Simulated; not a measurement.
## Molecular dynamics of ClH5N2Si

Input file:

```yaml
crystal:
  periodic: [false, false, false]
  atoms:
    - { symbol: Si, position_ang: [0.039093, -0.056857, -0.057522] }
    - { symbol: Cl, position_ang: [-0.047461, -0.133771, 2.029549] }
    - { symbol: "N", position_ang: [1.600164, -0.019426, -0.753577] }
    - { symbol: H, position_ang: [2.224251, -0.811486, -0.645475] }
    - { symbol: H, position_ang: [2.109489, 0.85461, -0.81487] }
    - { symbol: H, position_ang: [-0.590706, 1.246208, -0.409082] }
    - { symbol: "N", position_ang: [-0.714446, -1.515639, -0.542825] }
    - { symbol: H, position_ang: [-1.448686, -1.929467, 0.017648] }
    - { symbol: H, position_ang: [-0.782398, -1.763672, -1.522646] }
basis:
  gaussian: { orbitals: def2-SVP }
hamiltonian:
  xc: pbe0
  dispersion: d4
md:
  timestep: 0.5
  n_steps: 300
  ensemble: nvt_langevin
  temperature: 300.0
  initial_velocities: maxwell_boltzmann
  seed: 348120
  friction: 0.005
  masses: [{ species: H, mass: 3.016 }]
```

Command:

```bash
$ dft run input.yaml --threads 1 --pin off --max-ram 2048MiB --backend cpu --events-out ev --progress --plain --runs-dir out
```

It starts from a relaxed structure.

Output, in part (one step line in 11, the closing report, with atoms numbered from 0):

```
md step     0: t =     0.00 fs  T =   266.7 K  F+E_penalty+E_count = -23445.40939949 eV  E_kin = 0.310224 eV  (27 SCF iters)
md step    11: t =     5.50 fs  T =   179.1 K  F+E_penalty+E_count = -23445.32954644 eV  E_kin = 0.208405 eV  (23 SCF iters)
md step    22: t =    11.00 fs  T =   112.4 K  F+E_penalty+E_count = -23445.26462940 eV  E_kin = 0.130740 eV  (23 SCF iters)
md step    33: t =    16.50 fs  T =   132.4 K  F+E_penalty+E_count = -23445.25429440 eV  E_kin = 0.154058 eV  (23 SCF iters)
md step    44: t =    22.00 fs  T =   125.8 K  F+E_penalty+E_count = -23445.24740950 eV  E_kin = 0.146341 eV  (23 SCF iters)
md step    55: t =    27.50 fs  T =   121.7 K  F+E_penalty+E_count = -23445.24969736 eV  E_kin = 0.141602 eV  (23 SCF iters)
md step    66: t =    33.00 fs  T =   129.2 K  F+E_penalty+E_count = -23445.26073929 eV  E_kin = 0.150295 eV  (22 SCF iters)
md step    77: t =    38.50 fs  T =   169.1 K  F+E_penalty+E_count = -23445.23338626 eV  E_kin = 0.196671 eV  (23 SCF iters)
md step    88: t =    44.00 fs  T =   217.1 K  F+E_penalty+E_count = -23445.23632872 eV  E_kin = 0.252617 eV  (23 SCF iters)
md step    99: t =    49.50 fs  T =   222.7 K  F+E_penalty+E_count = -23445.20603755 eV  E_kin = 0.259126 eV  (23 SCF iters)
md step   110: t =    55.00 fs  T =   134.3 K  F+E_penalty+E_count = -23445.10991212 eV  E_kin = 0.156216 eV  (24 SCF iters)
md step   121: t =    60.50 fs  T =   167.4 K  F+E_penalty+E_count = -23445.16363267 eV  E_kin = 0.194688 eV  (24 SCF iters)
md step   132: t =    66.00 fs  T =   179.2 K  F+E_penalty+E_count = -23445.22188582 eV  E_kin = 0.208441 eV  (23 SCF iters)
md step   143: t =    71.50 fs  T =   184.5 K  F+E_penalty+E_count = -23445.27571941 eV  E_kin = 0.214629 eV  (23 SCF iters)
md step   154: t =    77.00 fs  T =   234.2 K  F+E_penalty+E_count = -23445.30881954 eV  E_kin = 0.272440 eV  (24 SCF iters)
md step   165: t =    82.50 fs  T =   213.4 K  F+E_penalty+E_count = -23445.28459513 eV  E_kin = 0.248314 eV  (26 SCF iters)
md step   176: t =    88.00 fs  T =   148.1 K  F+E_penalty+E_count = -23445.20314375 eV  E_kin = 0.172307 eV  (22 SCF iters)
md step   187: t =    93.50 fs  T =   147.2 K  F+E_penalty+E_count = -23445.16162468 eV  E_kin = 0.171236 eV  (23 SCF iters)
md step   198: t =    99.00 fs  T =   263.5 K  F+E_penalty+E_count = -23445.26473547 eV  E_kin = 0.306497 eV  (23 SCF iters)
md step   209: t =   104.50 fs  T =   225.6 K  F+E_penalty+E_count = -23445.28444615 eV  E_kin = 0.262413 eV  (22 SCF iters)
md step   220: t =   110.00 fs  T =   238.2 K  F+E_penalty+E_count = -23445.28877707 eV  E_kin = 0.277064 eV  (24 SCF iters)
md step   231: t =   115.50 fs  T =   248.4 K  F+E_penalty+E_count = -23445.26451588 eV  E_kin = 0.289018 eV  (24 SCF iters)
md step   242: t =   121.00 fs  T =   283.5 K  F+E_penalty+E_count = -23445.26961148 eV  E_kin = 0.329789 eV  (23 SCF iters)
md step   253: t =   126.50 fs  T =   232.4 K  F+E_penalty+E_count = -23445.26371167 eV  E_kin = 0.270334 eV  (23 SCF iters)
md step   264: t =   132.00 fs  T =   225.2 K  F+E_penalty+E_count = -23445.26701012 eV  E_kin = 0.261931 eV  (23 SCF iters)
md step   275: t =   137.50 fs  T =   271.6 K  F+E_penalty+E_count = -23445.27473125 eV  E_kin = 0.315978 eV  (23 SCF iters)
md step   286: t =   143.00 fs  T =   267.9 K  F+E_penalty+E_count = -23445.26759639 eV  E_kin = 0.311628 eV  (23 SCF iters)
md step   297: t =   148.50 fs  T =   270.1 K  F+E_penalty+E_count = -23445.27894008 eV  E_kin = 0.314220 eV  (24 SCF iters)
md step   300: t =   150.00 fs  T =   235.8 K  F+E_penalty+E_count = -23445.24393376 eV  E_kin = 0.274367 eV  (27 SCF iters)
Total energy: -23445.24395787 eV, -861.5968236947 hartree
Atom 0 at     0.471565     0.083036    -0.195767 Å, force    -0.190126     0.432639     0.969958 eV/Å
Atom 1 at    -0.102356     0.173931     1.888861 Å, force     0.275755    -0.331143    -0.867277 eV/Å
Atom 2 at     2.163766    -0.033252    -0.470056 Å, force    -0.513623    -0.266592    -0.182363 eV/Å
Atom 3 at     2.615503    -0.940253    -0.477473 Å, force    -0.059664    -0.057022     0.063392 eV/Å
Atom 4 at     2.828019     0.706009    -0.292818 Å, force    -0.061995     0.214935     0.035319 eV/Å
Atom 5 at    -0.055701     1.417340    -0.587771 Å, force     0.320408     0.060514    -0.250173 eV/Å
Atom 6 at    -0.366151    -1.270462    -0.830389 Å, force    -0.476634     0.149710     2.268724 eV/Å
Atom 7 at    -1.211124    -1.549182    -0.305428 Å, force     0.693335     0.142446    -0.494181 eV/Å
Atom 8 at    -0.402071    -1.529065    -1.776299 Å, force     0.012546    -0.345487    -1.543399 eV/Å
Dipole moment:     0.224777    -0.220651    -0.525046 e Å
```

All steps were run. The mean temperature of the second half is 23 % below the set value. A run of 0.15 ps of so small a system gives no equilibrium averages.

The same pairs are bonded in the first frame and the last. Pairs count as bonded within 1.25 times the sum of covalent radii (0.12 Å more for H–H).

Last frame:

```xyz
9
Properties=species:S:1:pos:R:3
Si 0.472 0.083 -0.196
Cl -0.102 0.174 1.889
N 2.164 -0.033 -0.470
H 2.615 -0.940 -0.477
H 2.828 0.706 -0.293
H -0.056 1.417 -0.588
N -0.366 -1.270 -0.830
H -1.211 -1.549 -0.305
H -0.402 -1.529 -1.776
```

Run time: 14 min on 1 thread of Arm Neoverse V2, on a shared host, peak memory 0.17 GiB.
